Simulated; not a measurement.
## Nudged elastic band run: AlH7O2Si3

Input:

```yaml
crystal:
  periodic: [false, false, false]
  atoms:
    - { symbol: O, position_ang: [0.6561, -3.609542, -0.751613] }
    - { symbol: Si, position_ang: [1.176681, -2.610522, 0.468587] }
    - { symbol: O, position_ang: [0.530625, -1.090027, 0.336889] }
    - { symbol: Al, position_ang: [-0.051558, 0.482716, 0.087811] }
    - { symbol: Si, position_ang: [0.02343, 2.846906, 0.567882] }
    - { symbol: Si, position_ang: [-1.607617, 1.992024, -0.972382] }
    - { symbol: H, position_ang: [-0.270576, -3.877071, -0.75151] }
    - { symbol: H, position_ang: [2.649034, -2.544964, 0.315233] }
    - { symbol: H, position_ang: [0.777667, -3.144047, 1.802207] }
    - { symbol: H, position_ang: [-0.652661, 2.953356, 1.906144] }
    - { symbol: H, position_ang: [0.8844, 4.053997, 0.361771] }
    - { symbol: H, position_ang: [-1.032636, 2.169045, -2.349821] }
    - { symbol: H, position_ang: [-3.062388, 2.343428, -1.006498] }
basis:
  gaussian: { orbitals: def2-SVP }
hamiltonian:
  xc: b3lyp
neb:
  order_check: false
  images: 5
  f_tol: 0.03
  max_iterations: 60
  initial_path: linear
  final_atoms:
    - { symbol: O, position_ang: [1.74702761, -3.04498635, 1.23487928] }
    - { symbol: Si, position_ang: [0.57913251, -2.84701529, 0.07028895] }
    - { symbol: O, position_ang: [0.1466865, -1.25614893, -0.10263184] }
    - { symbol: Al, position_ang: [-0.2877473, 0.3819123, -0.1417977] }
    - { symbol: Si, position_ang: [0.13699958, 2.6729649, 0.4876991] }
    - { symbol: Si, position_ang: [-1.73280569, 2.14842533, -0.9238562] }
    - { symbol: H, position_ang: [2.63072557, -2.70800119, 1.0467927] }
    - { symbol: H, position_ang: [-0.58346217, -3.6323085, 0.54690698] }
    - { symbol: H, position_ang: [1.06476371, -3.31821392, -1.2578596] }
    - { symbol: H, position_ang: [-0.39022101, 2.75162245, 1.89268093] }
    - { symbol: H, position_ang: [1.11946711, 3.78249443, 0.27655918] }
    - { symbol: H, position_ang: [-1.28251205, 2.3637005, -2.34136129] }
    - { symbol: H, position_ang: [-3.1275534, 2.67085326, -0.77360047] }
```

Run as:

```bash
$ dft run input.yaml --threads 2 --pin off --max-ram 3072MiB --backend cpu --events-out ev --progress --plain --runs-dir out
```

Output, in part (warnings, iteration lines, the closing report on the highest movable image, with atoms numbered from 0):

```
NEB end point (image 0): max|allowed force component| = 9.420e-3 eV/Å (the criterion of neb.relax_end_points is 1.000e-2)
NEB end point (image 6): max|allowed force component| = 9.307e-3 eV/Å (the criterion of neb.relax_end_points is 1.000e-2)
NEB iter   1: max|band force component| = 1.217e0 eV/Å  barrier→ = 0.1290 eV  barrier← = 0.1285 eV  Δτ_max = 0.1035 Å  (188 SCF iters)
NEB iter   2: max|band force component| = 6.626e-1 eV/Å  barrier→ = 0.0417 eV  barrier← = 0.0412 eV  Δτ_max = 0.0593 Å  (125 SCF iters)
NEB iter   3: max|band force component| = 1.461e-1 eV/Å  barrier→ = 0.0181 eV  barrier← = 0.0176 eV  CI = image 3  Δτ_max = 0.0368 Å  (126 SCF iters)
NEB iter   4: max|band force component| = 6.136e-2 eV/Å  barrier→ = 0.0148 eV  barrier← = 0.0143 eV  CI = image 3  Δτ_max = 0.0166 Å  (126 SCF iters)
NEB iter   5: max|band force component| = 3.649e-2 eV/Å  barrier→ = 0.0142 eV  barrier← = 0.0137 eV  CI = image 3  Δτ_max = 0.0118 Å  (123 SCF iters)
NEB iter   6: max|band force component| = 2.385e-2 eV/Å  barrier→ = 0.0138 eV  barrier← = 0.0133 eV  CI = image 3  Δτ_max = 0.0000 Å  (261 SCF iters)
Total energy: -34429.71699273 eV, -1265.2687621826 hartree
Atom 0 at     1.971451    -3.118818    -0.683447 Å, force     0.022938    -0.008567     0.005596 eV/Å
Atom 1 at     1.041838    -2.629587     0.602420 Å, force    -0.005249     0.011429    -0.006050 eV/Å
Atom 2 at     0.337359    -1.155846     0.320401 Å, force    -0.004348    -0.009869     0.000754 eV/Å
Atom 3 at    -0.238349     0.419448     0.072737 Å, force     0.001366    -0.001649     0.009046 eV/Å
Atom 4 at     0.116548     2.805927     0.034296 Å, force     0.005077     0.005459     0.011424 eV/Å
Atom 5 at    -2.062038     1.917153    -0.431092 Å, force    -0.010727     0.001633    -0.007142 eV/Å
Atom 6 at     1.520975    -3.435815    -1.474475 Å, force    -0.012157     0.000264    -0.002285 eV/Å
Atom 7 at     1.971352    -2.519508     1.751593 Å, force     0.002039     0.001068    -0.005548 eV/Å
Atom 8 at    -0.049557    -3.610371     0.865446 Å, force    -0.002478    -0.000584    -0.000484 eV/Å
Atom 9 at     0.133308     3.162649     1.494749 Å, force     0.000262     0.004245    -0.002353 eV/Å
Atom 10 at     0.815125     3.883167    -0.734651 Å, force     0.004608     0.000952    -0.003130 eV/Å
Atom 11 at    -2.177140     1.832919    -1.927601 Å, force     0.000549    -0.004761    -0.001118 eV/Å
Atom 12 at    -3.360370     2.413983     0.124323 Å, force    -0.001879     0.000381     0.001290 eV/Å
Dipole moment:    -0.119867    -0.260752    -0.141653 e Å
```

The forces met the threshold. Another band between the same ends (5 images) ends at a top of the same energy, where a vibrational analysis finds no clearly imaginary modes.

Final band:

```tsv
image	path coordinate (Å)	energy (kcal/mol)
0	0.00	0.0
1	1.35	0.0
2	2.70	0.2
3	4.05	0.3
4	5.38	0.3
5	6.71	0.1
6	8.05	0.0
```

The run took 2.6 min on 2 threads of Arm Neoverse V1, on a shared host, peak memory 0.37 GiB.
